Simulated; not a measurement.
The gradient vanishes at this geometry of Zn(OH)2.

```xyz
5

Zn     0.0034    -0.2238    -0.0405
O      1.3425    -0.1283    -1.2054
H      1.6880     0.7552    -1.3637
O     -1.3314    -0.5822     1.0769
H     -1.7024     0.1791     1.5328
```
Charge 0, spin multiplicity 1.

Task: Is this stationary point a minimum or a saddle point for B3LYP (VWN5)/def2-TZVP, unrestricted? Give the evidence from the Hessian.

Result: First-order saddle, 152i cm⁻¹. Modes (cm⁻¹): 152i, 166, 178, 597, 722, 771 (the lowest ones). The lowest imaginary mode moves mainly H5, H3. Stepping along it and relaxing lowers the energy by 0.014 eV: the bonds are kept, in a shape that is bent, 174° (that point against this one: another conformation or arrangement), and the point group is then C2 (minimum). At this point <S²> = 0.00.
